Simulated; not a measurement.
`C[O][Mg][CH3]` + `CC[O][Al]([Cl])[Cl]` → `C[CH2][Mg][O]C` + `C[O][Al]([Cl])[Cl]`  (redistribution)

Computed with an electronic-structure code on PBE0-D4/def2-TZVP structures; ΔE is electronic, products minus reactants. CCSD(T)/CBS is the MP2 limit (def2-TZVPP, def2-QZVPP) plus CCSD(T) − MP2 in def2-TZVPP, frozen cores. Functionals use def2-TZVPP. For Mg outer-core shells are correlated without core-valence functions, which leaves a few kJ/mol of doubt a bond. One conformer a species, not always the lowest.

(1) Is it downhill or uphill in electronic energy at CCSD(T)/CBS, and by how much? (Best estimate.)

(2) What do these levels give: PBE, BLYP, r2SCAN0, LC-ωPBE, HF/def2-QZVPP, CCSD/CBS(def2)? (Estimate.)

Largest T1 diagnostic among the species: 0.010.

Results:

(1) The calculation gave: Uphill: ΔE = +9.2 kcal/mol.

(2) Computed: PBE 8.5, BLYP 8.3, r2SCAN0 9.5, LC-ωPBE 9.0, HF/def2-QZVPP 9.1, CCSD/CBS(def2) 9.2 kcal/mol.

Leaving LDA and LC-ωPBE aside and taking each functional with its dispersion term where it has one, the values, not all of them listed here, spread over 1.3 kcal/mol, from revPBE-D4 to B97M-V. LDA lies +1.2 kcal/mol from PBE without D4. From BLYP to BHLYP (50 % exact exchange), in def2-TZVPP and without D4, ΔE moves by +0.7 kcal/mol.

Wall times of runs on species here (8 to 13 atoms): revPBE-D4/def2-TZVPP single point (4 runs), 1.8 to 2.2 s each; CCSD(T)/def2-TZVPP single point (4 runs), 82 s to 5.1 min each. They ran on 2 to 4 threads of various Arm Neoverse and Intel Xeon processors (where recorded). Some hosts were shared, and the program was a development build.
